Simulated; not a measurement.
Starting geometry of a relaxation: C3H9B2, drawn as BC(B)([CH2])C.

```xyz
14

B     -0.3915     1.5814    -0.2865
C      0.0880    -0.0507     1.6087
B      1.5865    -0.0755    -0.4644
C     -0.8296    -0.9458    -0.5571
C      0.0937     0.1024     0.0853
H      0.1905     2.5214     0.1326
H     -1.3504     1.7537    -0.9563
H      0.4553    -1.0543     1.9167
H     -0.9304     0.1037     2.0284
H      2.4851    -0.2874     0.2742
H      1.8047    -0.0018    -1.6241
H     -0.8408    -0.8434    -1.6651
H     -1.8717    -0.8293    -0.1868
H     -0.4894    -1.9743    -0.3058
```
Charge 0, spin multiplicity 2.

Question: What does the optimisation end at, by PBE-D3(BJ)/def2-TZVP, unrestricted as run?

Answer: After 24 energy evaluations the energy has fallen by 49.2 kcal/mol and it rearranges. Against the intended bonding: Newly counted as bonds: B1–C2 (2.55 → 1.62 Å), B1–B3 (2.59 → 1.84 Å), B3–H6 (3.01 → 1.40 Å). The end point (C1): minimum.

Final geometry:
Bond lengths (Å): B1–C2 1.621, B1–B3 1.836, B1–C5 1.676, B1–H6 1.297, B1–H7 1.192, C2–C5 1.456, C2–H8 1.098, C2–H9 1.093, B3–C5 1.605, B3–H6 1.401, B3–H10 1.216, B3–H11 1.204, C4–C5 1.489, C4–H12 1.098, C4–H13 1.103, C4–H14 1.104; angles (°): C2–B1–B3 92.4, C2–B1–C5 52.4, C2–B1–H6 112.7, C2–B1–H7 131.7, B3–B1–C5 54.1, B3–B1–H6 49.5, B3–B1–H7 127.1, C5–B1–H6 100.7, C5–B1–H7 126.2, H6–B1–H7 114.3, B1–C2–C5 65.7, B1–C2–H8 109.8, B1–C2–H9 121.9, C5–C2–H8 117.2, C5–C2–H9 119.0, H8–C2–H9 114.5, B1–B3–C5 57.8, B1–B3–H6 44.8, B1–B3–H10 122.5, B1–B3–H11 114.0, C5–B3–H6 99.7, C5–B3–H10 110.8, C5–B3–H11 121.6, H6–B3–H10 95.4, H6–B3–H11 106.8, H10–B3–H11 117.1, C5–C4–H12 112.1, C5–C4–H13 111.6, C5–C4–H14 109.5, H12–C4–H13 109.5, H12–C4–H14 107.7, H13–C4–H14 106.3, B1–C5–C2 61.9, B1–C5–B3 68.0, B1–C5–C4 126.6, C2–C5–B3 109.4, C2–C5–C4 124.0, B3–C5–C4 125.3, B1–H6–B3 85.7.

Another start of this set ends 2.50 kcal/mol lower at this level (bonds 1 B–B, 4 B–C, 4 B–H, 1 C–C, 6 C–H; C1). At the end point <S²> = 0.75. Bonds are judged by distance (1.2 times the sum of covalent radii, 1.32 for bridging hydrogen, 1.5 where pieces are held stiffly; atoms across a flat four-ring of two O, N, S or halogen bridges, and doubly bridged s-block atoms, are not joined).
